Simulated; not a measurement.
Reaction (formal exchange of groups at a B–Ga bond): `[BH2][GaH][F]` + `CCC(O)Cl` → `BC(Cl)CC` + `[OH][GaH][F]`

Calculated with an electronic-structure code (gas phase, PBE0-D4/def2-TZVP geometries, no zero-point term in ΔE). CCSD(T)/CBS adds triple-zeta CCSD(T) − MP2 to the extrapolated MP2 energy (def2 sets, frozen cores). Functionals use def2-TZVPP. B3LYP here is the variant with VWN-RPA as its local correlation; programs differ in this. For Ga outer-core shells are correlated without core-valence functions, which leaves a few kJ/mol of doubt a bond. Scalar relativity is left out up to krypton. One conformer a species, not always the lowest. Close contacts that the SMILES don't draw, and that count in the energies: Cl···B 2.13 Å in `BC(Cl)CC`.

`[BH2][GaH][F]`:

Cartesian coordinates in Å:
```
B -0.845 -0.647 -0.396
Ga 0.805 0.425 0.274
F 0.366 1.947 1.065
H -1.289 -0.489 -1.496
H -1.394 -1.449 0.300
H 2.356 0.214 0.253
```

`CCC(O)Cl`:

Z-matrix (Å, degrees):
```
C
C 1 1.516
H 1 1.094 2 111.3
H 1 1.091 2 110.5 3 119.5
H 1 1.091 2 111.2 3 -120.4
C 2 1.506 1 114.1 3 57.4
H 2 1.095 1 110.4 3 -61.7
H 2 1.093 1 111.3 3 179.8
Cl 6 1.827 2 110.4 1 63.3
O 6 1.376 2 108.9 1 -175.5
H 6 1.094 2 111.8 1 -50.6
H 10 0.962 6 109.1 2 178.1
```

`BC(Cl)CC`:

Z-matrix (Å, degrees):
```
B
Cl 1 2.133
C 1 1.558 2 57.9
H 1 1.195 2 107.1 3 112.9
H 1 1.193 2 107.3 3 -115.1
C 3 1.501 1 122.8 2 107.7
H 3 1.089 1 118.1 2 -100.0
C 6 1.524 3 109.4 1 85.7
H 6 1.094 3 110.7 1 -152.9
H 6 1.093 3 109.2 1 -34.7
H 8 1.093 6 111.5 3 60.0
H 8 1.093 6 111.1 3 -60.4
H 8 1.092 6 110.6 3 179.8
```

`[OH][GaH][F]`:

Z-matrix (Å, degrees):
```
Ga
O 1 1.771
F 1 1.746 2 111.1
H 1 1.545 2 128.8 3 180.0
H 2 0.959 1 114.5 3 -180.0
```

Task: Is it downhill or uphill in electronic energy at CCSD(T)/CBS, and by how much? (Best estimate.)

Result: the program gave: Downhill: ΔE = -149.4 kJ/mol.

Task: What do these levels give: B3LYP, CCSD/def2-TZVPP, CCSD(T)/def2-TZVPP, MP2/def2-QZVPP, SCS-MP2/def2-QZVPP, MP2/CBS(def2)? (An estimate is asked.)

Result: the program gave: B3LYP -138.3, CCSD/def2-TZVPP -147.0, CCSD(T)/def2-TZVPP -152.4, MP2/def2-QZVPP -166.8, SCS-MP2/def2-QZVPP -157.7, MP2/CBS(def2) -164.9 kJ/mol.

Largest T1 diagnostic among the species: 0.015.

In def2-TZVPP, CCSD(T) changes the Hartree–Fock value by −27.1 kJ/mol (the triples alone add −5.4 kJ/mol) and MP2 changes it by −42.6 kJ/mol.

Wall-clock times of runs on species here (5 to 13 atoms): PBE0-D4/def2-TZVPP single point (4 runs), 1.5 to 3.5 s each; MP2/def2-QZVPP single point (4 runs), 10 to 32 s each; PBE0-D4/def2-TZVP relaxation (4 runs), 11 to 28 s each; PBE0-D4/def2-TZVP vibrational analysis (3 runs), 44 s to 2.9 min each; CCSD(T)/def2-TZVPP single point (4 runs), 23 s to 3.9 min each. They ran on 2 to 4 threads of Arm Neoverse V1 or Arm Neoverse V2 (where recorded). Some hosts were shared, so the times are rough. The program was a development build.
